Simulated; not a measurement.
Values are calculated unless marked as measured or tabulated.
Species: Rf. Configuration: [Rn] 5f14 6d2 7s2. Code: a radial shooting solver on a logarithmic mesh with Libxc functionals. Model: scalar-relativistic Kohn-Sham, PBEsol, spin-unpolarised, spherical densities, finite nucleus; Fermi nuclear charge, rms radius 5.95 fm (estimated from 0.836 A^(1/3) + 0.57 fm).

Unscreened Slater integrals over Kohn-Sham orbitals (cm^-1).

F0(6d,6d): 71439
F2(6d,6d): 35190
F4(6d,6d): 22568
F0(6d,7s): 64511
G2(6d,7s): 27085
F0(6d,5f): 94651
F2(6d,5f): 23873
F4(6d,5f): 11418
G1(6d,5f): 10543
G3(6d,5f): 8163.4
G5(6d,5f): 6217.1
F0(6d,6p): 89807
F2(6d,6p): 37516
G1(6d,6p): 38541
G3(6d,6p): 23789
F0(7s,7s): 60569
F0(7s,5f): 77757
G3(7s,5f): 3290.6
F0(7s,6p): 74976
G1(7s,6p): 7676.9
F0(5f,5f): 212150
F2(5f,5f): 105550
F4(5f,5f): 69215
F6(5f,5f): 50962
F0(5f,6p): 157020
F2(5f,6p): 65445
G2(5f,6p): 38490
G4(5f,6p): 28952
F0(6p,6p): 135440
F2(6p,6p): 73823

Derived for the open shells (J is the average intra-shell exchange parameter used in DFT+U). 6d: Racah B = F2/49 - 5 F4/441 = 462.3 cm^-1, C = 35 F4/441 = 1791 cm^-1, C/B = 3.87, F4/F2 = 0.641, J = (F2 + F4)/14 = 4126 cm^-1.

Run time: the calculation behind this took 0.19 s of wall time on one thread of Arm Neoverse V2. The host was shared with other jobs.
